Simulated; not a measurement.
# What each rung costs, and what it gives

The pair of C₂H₄ (SMILES C=C, atoms 1–6) and SiH₃F (SMILES [SiH3]F, atoms 7–11), both closed shells, in one local arrangement (a lower one may exist), relaxed at PBE0-D4/def2-TZVP:

```xyz
11
angstrom
C -0.2237 -0.8587 -1.5152
C -0.1993 0.4540 -1.6849
H -1.0126 -1.3409 -0.9480
H 0.5408 -1.5025 -1.9374
H 0.5864 0.9409 -2.2530
H -0.9675 1.0930 -1.2628
Si 0.2966 0.2426 1.9221
F -1.2549 0.2091 1.5227
H 0.9192 -1.0442 1.5369
H 0.3685 0.4296 3.3922
H 0.9464 1.3771 1.2274
```

Interaction energies are counterpoise-corrected; the time is that of the whole pair.

Computed with an electronic-structure code (basis: as named in each row); correlated methods freeze the cores. B3LYP uses VWN-RPA correlation. Extrapolation: Hartree–Fock as exp(−7.88 √X), correlation as X^−2.97.

Times are rough, for one single point on 4 threads of a shared host (Intel Xeon 6975P-C).

The estimate by CCSD(T) at an estimated basis limit (MP2 extrapolated from triple and quadruple zeta, plus CCSD(T) − MP2 in triple zeta) is -0.079 eV.

| method | basis | time (s) | interaction energy (eV) | method less estimate |
| --- | --- | --- | --- | --- |
| HF | STO-3G | under 1 | 0.038 | 0.117 |
| PBE-D4 | STO-3G | under 1 | -0.048 | 0.031 |
| SPW92 | def2-SVP | under 1 | -0.115 | -0.036 |
| B3LYP-D4 | 6-31G | under 1 | -0.092 | -0.013 |
| PBE-D4 | def2-SVP | under 1 | -0.088 | -0.009 |
| PBE0-D4 | def2-SVP | under 1 | -0.088 | -0.009 |
| PBE-D4 | def2-TZVPPD | 1 | -0.093 | -0.014 |
| revPBE-D4 | def2-TZVPPD | 2 | -0.088 | -0.009 |
| wB97M-V | def2-SVP | 2 | -0.074 | 0.005 |
| BLYP-D4 | def2-TZVPPD | 2 | -0.082 | -0.002 |
| CCSD(T) | def2-SVP | 2 | -0.017 | 0.062 |
| B3LYP-D4 | def2-TZVPPD | 2 | -0.088 | -0.009 |
| HSE06-D4 | def2-TZVPPD | 2 | -0.090 | -0.011 |
| r2SCAN-D4 | def2-TZVPPD | 2 | -0.091 | -0.012 |
| PBE0-D4 | def2-TZVPPD | 2 | -0.092 | -0.013 |
| B2PLYP | def2-TZVPPD | 4 | -0.023 | 0.056 |
| B97M-V | def2-TZVPPD | 4 | -0.084 | -0.005 |
| wB97M-V | def2-TZVPPD | 4 | -0.087 | -0.008 |
| wB97X-V | def2-TZVPPD | 5 | -0.085 | -0.006 |
| MP2 | def2-QZVPPD | 18 | -0.076 | 0.003 |
| CCSD(T) | def2-TZVPPD | 52 | -0.068 | 0.011 |

No T1 diagnostic of these runs exceeds 0.012.
